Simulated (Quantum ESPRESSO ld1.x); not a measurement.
All-electron atom: Pa LXXI in [Ar] 3d3.

Method: scalar-relativistic Kohn-Sham, PBE, spin-unpolarised, spherical densities, point nucleus; computed with ld1.x of Quantum ESPRESSO 7.5.

Energy parts (eV):
| part | energy |
|---|---|
| total | -590843.4 |
| kinetic | 714876.0 |
| electron-nucleus | -1363157.9 |
| Hartree | 64380.6 |
| exchange-correlation | -6942.0 |

Orbitals (lengths in bohr, moments of r in powers of bohr; <r^-3> diverges for s and p1/2):
| orbital | occ. | eigenvalue (eV) | <r^-3> |
|---|---|---|---|
| 1s | 2 | -118622.325 | - |
| 2s | 2 | -26481.078 | - |
| 2p | 6 | -22987.819 | 45980 |
| 3s | 2 | -10147.644 | - |
| 3p | 6 | -9149.508 | 12560 |
| 3d | 3 | -8400.826 | 1443 |
| 4s | 0 | -5255.716 | - |
| 4p | 0 | -4861.919 | 4875 |

The highest occupied level is 3d at -8400.8 eV. For comparison, the ionisation energy in NIST's Atomic Spectra Database is 8590 eV (theoretical). In exact Kohn-Sham theory the highest level is minus the ionisation energy, but local and semilocal functionals leave it too shallow, through self-interaction and a potential that decays too fast; potentials with the right tail come closer.

Beside tabulated values, note that spin-unpolarised runs miss the spin-polarisation part of the exchange energy of open shells, and scalar-relativistic runs lack spin-orbit coupling.

Cost: the calculation behind this took 0.63 s (wall time) on one thread (processor not recorded).
